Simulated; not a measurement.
`O[SiH]([SiH3])[SiH3]` + `[OH][AlH2]` → `O[SiH]([SiH3])[O][AlH2]` + SiH₄ at 298.15 K and 1 bar (cleavage of the Si–Si bond).

Gas-phase electronic energies from the program, PBE0-D4/def2-TZVP geometries. CBS: MP2 limit from def2 TZ/QZ plus the TZ coupled-cluster correction, frozen cores. This one scheme is used for every species. One conformer a species, not always the lowest.

| species | CCSD(T)/CBS energy (Eh) | H − E (kJ/mol) | S (J/(mol·K)) |
| --- | --- | --- | --- |
| `O[SiH]([SiH3])[SiH3]` | -947.24817 | 215.9 | 384.8 |
| `[OH][AlH2]` | -319.03157 | 82.3 | 252.8 |
| `O[SiH]([SiH3])[O][AlH2]` | -974.86715 | 202.2 | 426.0 |
| SiH₄ | -291.46306 | 92.1 | 204.8 |

H − E and S are ideal-gas, rigid-rotor, harmonic terms from PBE0-D4/def2-TZVP, for one conformer and one mirror image of each species. 1 Eh = 2625.50 kJ/mol, R = 8.31446 J/(mol·K).

Q: By hand: ΔE, ΔH, ΔS and ΔG.

A: ΔE = (-974.86715) + (-291.46306) − (-947.24817) − (-319.03157) = -0.05047 Eh = -132.5 kJ/mol. Δ(H − E) = 202.2 + 92.1 − 215.9 − 82.3 = -3.9, so ΔH = -136.4 kJ/mol. ΔS = 426.0 + 204.8 − 384.8 − 252.8 = -6.8 J/(mol·K). ΔG = -136.4 − 298.15 × (-6.8)/1000 = -134.4 kJ/mol.

Q: By hand: the equilibrium constant, and the temperature at which ΔG would vanish if ΔH and ΔS stayed fixed.

A: log₁₀ K = −ΔG/(RT ln 10) = 23.5. ΔG = 0 at ΔH/ΔS = 20059 K, far beyond where these terms or the molecules hold.

The number of gas molecules stays the same, so ΔS is small and ΔH decides. A doubt of 5 kJ/mol in ΔE shifts log₁₀ K by 0.9 here. Other conformers and mirror images would add mixing entropy, several J/(mol·K) or more a flexible species. Modes under 60 cm⁻¹, often nearly free rotors, make the harmonic entropy too high. These are equilibria of isolated gas molecules and say nothing of rates. Largest T1 diagnostic: 0.013 (customary marks: 0.02 for closed shells, 0.045 for open ones).

Wall times of runs on species here (5 to 12 atoms): PBE0-D4/def2-TZVP relaxation (4 runs), 2 to 55 s each; PBE0-D4/def2-TZVP vibrational analysis (4 runs), 9 s to 3.4 min each. They ran on 2 to 4 threads of Arm Neoverse V1 or Arm Neoverse V2 (where recorded). Some hosts were shared, and the program was a development build.
